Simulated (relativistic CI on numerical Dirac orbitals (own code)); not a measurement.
# Radial parameters of Lr6+

Method of calculation: Dirac-Coulomb-Breit CI, separate exchange-only KLI orbitals for each configuration, a model potential for QED, unscaled Slater integrals (own radial code, finite nucleus).

Slater integrals F^k, G^k are unscaled and averaged over j, outside the closed core [Xe] 4f14 5d10; ζ comes from projecting the Hamiltonian with its Breit term on Σ l·s of the shell.

- 5f¹¹6s²6p⁶: F^2(5f,5f) = 110880, F^4(5f,5f) = 73371, F^6(5f,5f) = 54255, ζ(5f) = 6458.1 cm⁻¹; <r>(5f) = 0.9077, <r^2>(5f) = 0.9661 (bohr units).
- 5f¹³6s²6p⁴: ζ(5f) = 5892.8, F^2(6p,6p) = 77965, F^2(5f,6p) = 71309, G^2(5f,6p) = 42270, G^4(5f,6p) = 32219, ζ(6p) = 119950 cm⁻¹; <r>(5f) = 0.9298, <r^2>(5f) = 1.018, <r>(6p) = 1.377, <r^2>(6p) = 2.122 (bohr units).
- 5f¹²6s²6p⁵: F^2(5f,5f) = 109400, F^4(5f,5f) = 72283, F^6(5f,5f) = 53406, ζ(5f) = 6173.7, F^2(5f,6p) = 71728, G^2(5f,6p) = 41938, G^4(5f,6p) = 32090, ζ(6p) = 122530 cm⁻¹; <r>(5f) = 0.9186, <r^2>(5f) = 0.9915, <r>(6p) = 1.367, <r^2>(6p) = 2.092 (bohr units).

Averages of the first 10 configurations, taken without configuration mixing, which lowers the lowest level and can move excited configurations by several eV; other configurations of the list can lie among them:

| Configuration | Parity | States | Average energy above the lowest level (eV) |
| --- | --- | --- | --- |
| 5f¹¹6s²6p⁶ | odd | 364 | 6.7 |
| 5f¹³6s²6p⁴ | odd | 210 | 37.5 |
| 5f¹²6s²6p⁵ | odd | 546 | 21.3 |
| 5f¹⁰6s²6p⁶6d | even | 10010 | 37.7 |
| 5f¹⁰6s²6p⁶7s | even | 2002 | 44.6 |
| 5f¹⁰6s²6p⁶7p | odd | 6006 | 57.0 |
| 5f¹³6p⁶ | odd | 14 | 131.0 |
| 5f¹³6s6p⁵ | even | 168 | 82.4 |
| 5f¹²6s6p⁶ | even | 182 | 68.2 |
| 5f¹⁰6s²6p⁶8s | even | 2002 | 71.9 |

The run behind this needed 5.5 s of wall time on one thread (processor not recorded).
